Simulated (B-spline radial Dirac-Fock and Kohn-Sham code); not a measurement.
**Ac⁷⁺: non-radiative channels of the 4f7/2 vacancy**

System: the Ac⁷⁺ ion in the configuration 1s2 2s2 2p6 3s2 3p6 3d10 4s2 4p6 4d10 4f14 5s2 5p6 5d10 6s2 6p2.

Calculated with an atomic code on a B-spline grid, using independent-particle radiative and Coulomb Auger rates from relativistic LDA hole-state orbitals, with Dirac-Fock energies. Kinetic energies are configuration averages from the vacuum level; the two-hole energies are estimated from single-hole states.

```
transition  kinetic energy (eV)  width (meV)  share (%)
   N7-O3P2                17.74        0.792        1.6
   N7-O3P3                27.43         2.83        5.8
   N7-O4O4                33.17         1.63        3.4
   N7-O4O5                39.40         17.8       36.7
   N7-O5O5                46.07         17.0       35.0
   N7-O4P1                91.50        0.638        1.3
   N7-O5P1                97.87         1.79        3.7
   N7-O4P2                110.1        0.238        0.5
   N7-O5P2                116.3        0.688        1.4
   N7-O4P3                119.5         1.51        3.1
   N7-O5P3                125.9         3.40        7.0
   N7-P1P3                175.9        0.161        0.3
```

The listed channels hold 100 % of the non-radiative rate. Summed by principal shells, of 0.0486 eV in all: NOO 75.0 %, NOP 24.4 %, NPP 0.6 %.
